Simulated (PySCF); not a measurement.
# Charge-transfer reorganisation: SMILES N#CC1=CC=CB1, C₅H₄BN

Cartesian coordinates in Å; atom numbers follow the order of the lines, from 1:
```xyz
11

N     3.4629    0.2798   -0.1373
C     2.3170    0.1772   -0.0938
C     0.9005    0.0857   -0.0316
C     0.2006   -1.0476   -0.2045
C    -1.2750   -0.8075   -0.0756
C    -1.5499    0.4764    0.1809
B    -0.1687    1.2313    0.2276
H     0.6204   -2.0262   -0.4130
H    -1.9917   -1.6148   -0.1866
H    -2.5542    0.8586    0.3112
H     0.0488    2.3893    0.3977
```

Method used: UKS BHandHLYP/cc-pVDZ four-point reorganisation energy, gas phase (PySCF). Geometry: BHandHLYP/cc-pVDZ.

Task: What is the inner reorganisation energy for hole transfer, with the ionisation energy?

Result: λ = 0.216 (surface of the oxidised species) + 0.222 (surface of the starting species) = 0.438 eV. The ionisation energy is 9.01 eV vertical and 8.80 eV adiabatic without zero-point energy; at the relaxed geometry of the oxidised species the two energies differ by 8.58 eV. Largest bond changes: C4–C5 1.500 → 1.434 Å, C3–C4 1.343 → 1.396 Å, C5–C6 1.338 → 1.381 Å, C2–C3 1.421 → 1.394 Å, C6–B7 1.575 → 1.587 Å. ⟨S²⟩ of the relaxed oxidised species 0.815.

Task: What is the inner reorganisation energy for electron transfer, with the electron affinity?

Result: λ = 0.198 (surface of the reduced species) + 0.229 (surface of the starting species) = 0.427 eV. The electron affinity is 1.52 eV vertical and 1.72 eV adiabatic without zero-point energy; at the relaxed geometry of the reduced species the two energies differ by 1.95 eV. Largest bond changes: C4–C5 1.500 → 1.435 Å, C3–C4 1.343 → 1.399 Å, B7–C3 1.588 → 1.541 Å, C5–C6 1.338 → 1.376 Å, C6–B7 1.575 → 1.556 Å. ⟨S²⟩ of the relaxed reduced species 0.763.

Timing: the PySCF run behind this (11 atoms in its input) needed 3.1 s (wall time) on one thread of Arm Neoverse V1, with a peak memory of 0.59 GiB. The host was shared, so the time is rough.
